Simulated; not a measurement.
A set of 12 reactions (redistribution), with CCSD(T)/CBS values in kJ/mol:

```csv
reaction,ΔE
`[CH3][Mo]([F])(=[S])=[S]` + `NBO` → `[CH3][Mo]([NH2])(=[S])=[S]` + `OBF`,-5.2
`[SiH3]C1=CS1` + `Cl[Si](Cl)(Cl)I` → `Cl[SiH2]C1=CS1` + `Cl[SiH](Cl)I`,-6.6
`[F][Ti]([F])([F])[Cl]` + `C#C[SiH2]S[SiH3]` → `C#[C][Ti]([F])([F])[Cl]` + `F[SiH2]S[SiH3]`,36.4
`[SH][InH][SH]` + `NB1CO1` → `[NH2][In]([SH])[SH]` + `B1CO1`,89.0
`C[S][AlH][OH]` + `NBCF` → `C[S][AlH][CH2]F` + `NBO`,53.8
`[F][GaH][SH]` + `[CH3][Ge][OH]` → `[CH3][GaH][SH]` + `[OH][Ge][F]`,-54.0
`[F][AlH][CH2][SiH3]` + `C[CH2][Zn][CH2]C` → `[CH3][Al]([F])[CH2][SiH3]` + `C[CH2][Zn][CH3]`,-68.8
`F[Si@@H](Cl)[Si@@H](F)Cl` + `[SiH3][SiH2][SiH3]` → `F[SiH](Cl)[SiH2][SiH3]` + `F[SiH]([SiH3])Cl`,-5.2
`C#CB[SiH2][SeH]` + `CC(=O)[SiH2]N` → `N[SiH2]C(=O)[SeH]` + `C#CB[SiH2]C`,43.1
`F[SiH]([SeH])O[SiH3]` + `F[SiH2]F` → `F[SiH2][SeH]` + `F[SiH](F)O[SiH3]`,-12.7
`B/C=C(/B)N` + `CC[NH][SnH3]` → `BNCC` + `B/C(N)=[CH]/[SnH3]`,-117.6
`O[SiH](I)[SiH2]F` + `N#C[SiH](F)Cl` → `N#C[SiH](Cl)[SiH2]F` + `O[SiH](F)I`,-13.2
```

Calculated with an electronic-structure code (gas phase, PBE0-D4/def2-TZVP geometries, no zero-point term in ΔE). CCSD(T)/CBS adds triple-zeta CCSD(T) − MP2 to the extrapolated MP2 energy (def2 sets, frozen cores). This one scheme is used for every species. Double bonds are as drawn, so ΔE can hold a change between cis and trans. DFT in def2-TZVPP. Elements past krypton have def2 core potentials. For Ga, Ge, I, In, Mo, Se, Sn, Ti outer-core shells are correlated without core-valence functions, which leaves a few kJ/mol of doubt a bond. Scalar relativity is left out up to krypton. One conformer a species, not always the lowest. Close contacts that the SMILES don't draw, and that count in the energies: Se···B 2.28 Å in `C#CB[SiH2][SeH]`.

Problem. Give the mean, mean absolute and largest difference (level minus CCSD(T)/CBS, kJ/mol) for: PBE-D4, ωB97X-V, B2PLYP, PBE, r2SCAN, PBE0, MP2/def2-TZVPP, SCS-MP2/def2-TZVPP, CCSD/def2-TZVPP, MP2/def2-QZVPP, SCS-MP2/def2-QZVPP, HF/CBS(def2), MP2/CBS(def2), CCSD/CBS(def2). (Estimate.)

Solution. The calculation gave: 
```tsv
level	mean	mean absolute	largest
PBE-D4	3.8	6.1	18.3
ωB97X-V	3.1	4.4	15.3
B2PLYP	0.5	3.9	-11.9
PBE	3.1	6.4	16.9
r2SCAN	2.8	6.3	16.8
PBE0	3.2	5.8	20.4
MP2/def2-TZVPP	1.0	2.8	8.1
SCS-MP2/def2-TZVPP	0.7	1.7	4.1
CCSD/def2-TZVPP	0.6	2.7	8.9
MP2/def2-QZVPP	0.8	2.3	8.7
SCS-MP2/def2-QZVPP	0.4	1.3	3.0
HF/CBS(def2)	-0.8	8.8	-31.2
MP2/CBS(def2)	0.6	2.8	9.6
CCSD/CBS(def2)	0.1	1.0	3.3
```

The largest T1 diagnostic in the set is 0.025, for `[CH3][Mo]([F])(=[S])=[S]` (customary mark 0.02).

CCSD(T)/CBS is a level of theory with its own doubt, and the functionals carry their triple-zeta basis error, so these figures describe this set and don't rank the functionals.

Wall-clock times of runs on species here (4 to 15 atoms): PBE-D4/def2-TZVPP single point (47 runs), 0.55 to 12 s each on 2 to 4 threads, plus one NVIDIA H100 GPU for 2 of the runs; wB97X-V/def2-TZVPP single point (47 runs), 1.4 to 20 s each on 2 to 4 threads, plus one NVIDIA H100 GPU for 2 of the runs; PBE0-D4/def2-TZVP relaxation (47 runs), 2.6 s to 5.7 min each on 2 to 4 threads, plus one NVIDIA H100 GPU for 3 of the runs; PBE0-D4/def2-TZVP vibrational analysis (37 runs), 4.1 s to 8.5 min each on 2 to 4 threads, plus one NVIDIA H100 GPU for 2 of the runs. They ran on various AMD EPYC, Arm Neoverse and Intel Xeon processors (where recorded). Some hosts and some GPUs were shared with other jobs. The program was a development build.
